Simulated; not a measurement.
Computed with an electronic-structure code.

Basis-set series for CH10BNSi2, SMILES `BN([SiH3])[SiH2]C`. Charge 0, multiplicity 1. Geometry: relaxed with PBE0-D4/def2-TZVP. It is one conformer, not always the lowest.

```json
{"functional": "PBE0-D4", "basis": "def2-SVP", "functions": "128", "energy (Eh)": "-702.10932", "HOMO (eV)": "-8.22", "LUMO (eV)": "-0.32"}
{"functional": "PBE0-D4", "basis": "def2-QZVPP", "functions": "611", "energy (Eh)": "-702.48210", "HOMO (eV)": "-8.27", "LUMO (eV)": "-0.59"}
{"functional": "ωB97M-V", "basis": "def2-SVP", "functions": "128", "energy (Eh)": "-702.37651", "HOMO (eV)": "-10.43", "LUMO (eV)": "1.70"}
{"functional": "ωB97M-V", "basis": "def2-QZVPP", "functions": "611", "energy (Eh)": "-702.75762", "HOMO (eV)": "-10.52", "LUMO (eV)": "1.08"}
```

(1) Give the rows for def2-TZVPP. (Estimate.)

Results:

(1) The calculation gave: 
```csv
functional,basis,functions,energy (Eh),HOMO (eV),LUMO (eV)
PBE0-D4,def2-TZVPP,317,-702.45431,-8.27,-0.54
ωB97M-V,def2-TZVPP,317,-702.73189,-10.51,1.28
```

Positive LUMOs are unbound and depend on the basis.

Wall times of runs on this molecule (15 atoms): PBE0-D4/def2-SVP single point, 2.5 s on 2 threads; PBE0-D4/def2-TZVP vibrational analysis, 90 s on one NVIDIA H100 GPU, with 2 threads. The processor was AMD EPYC 7R13. The hosts and some GPUs were shared with other jobs. The program was a development build.
